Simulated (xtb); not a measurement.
xtb was given this input:
```
$ xtb mol.xyz --gfn 0 --chrg -1 --etemp 3000 --json

# file mol.xyz
4

C      0.01788210    -0.12688834    -1.22755692
C      0.01203885    -0.07902655    -0.00461356
H      0.10093196    -0.67882411    -2.12908504
O     -0.03505720     0.23928919     1.19026348
```

Q: What does this run give for the total energy (a free energy at this electronic temperature), HOMO-LUMO gap, partial charges in atom order?

A: 
| Quantity | Result |
|---|---|
| total energy (a free energy at this electronic temperature) | -9.4520 Eh |
| HOMO-LUMO gap | 5.48 eV |
| partial charges in atom order | C1 -0.64, C2 0.33, H3 0.09, O4 -0.78 |
